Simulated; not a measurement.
The input for the radical C2H3S (a doublet) with one C–H bond stretched to three times its length. The run is unrestricted HF, and its solution was not checked for a lower state:
Input:
```yaml
crystal:
  periodic: [false, false, false]
  atoms:
    - {symbol: C, position_ang: [0.05294100, -0.72357840, -0.77568242]}
    - {symbol: S, position_ang: [-0.04899591, -0.07457410, 0.80861060]}
    - {symbol: C, position_ang: [-0.03531601, 0.72953333, -0.83481913]}
    - {symbol: H, position_ang: [0.83595114, -1.37166937, -1.11628781]}
    - {symbol: H, position_ang: [2.55226139, 2.59582688, -1.51048462]}
    - {symbol: H, position_ang: [-0.98497645, 1.17749431, -1.09843144]}
basis:
  gaussian:
    orbitals: cc-pVDZ
hamiltonian:
  xc: hf
magnetization: {spin_polarized: true, initial_magnetization: 1}
scf: {lower_state_search: off}
```

Task: What is the computed total energy (HF/cc-pVDZ run with an electronic-structure code)?

Result: -474.7936 Eh

Task: Estimate the number of basis functions that HF/cc-pVDZ returns for this input.

Result: 61

Task: Predict the <S^2> from HF/cc-pVDZ.

Result: 1.698, far above the value of a pure doublet: with the C–H bond stretched, this unrestricted solution is strongly spin-contaminated.
